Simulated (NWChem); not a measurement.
System: AlH4SCl; SMILES of its parts S.[AlH2][Cl]

```xyz
7

Al    -1.0656    -0.2790     0.0019
H     -1.7778    -0.0413     1.4124
H     -1.7824    -0.0434    -1.4066
Cl     0.5843    -1.6681     0.0002
S      0.3555     1.8771    -0.0021
H      1.2027     1.4467     0.9769
H      1.1991     1.4454    -0.9836
```
Atoms are numbered in this order, from 1.

Program: NWChem. Geometry: optimised at PBE-D3(BJ)/def2-SVP. Atomic charges in e: unrestrained fits to the electrostatic potential beside Mulliken populations; buried atoms are poorly determined by the fit.

Question: What does the run give for B3LYP/def2-SVP? Quantities: ESP Al1; Mulliken Al1; ESP Cl4; Mulliken Cl4; ESP S5; Mulliken S5; relative RMS misfit of the potential (%).

Answer: 
| Item | Value |
|---|---|
| ESP Al1 | 0.64 |
| Mulliken Al1 | 0.51 |
| ESP Cl4 | -0.38 |
| Mulliken Cl4 | -0.35 |
| ESP S5 | -0.13 |
| Mulliken S5 | -0.02 |
| relative RMS misfit of the potential (%) | 25 |
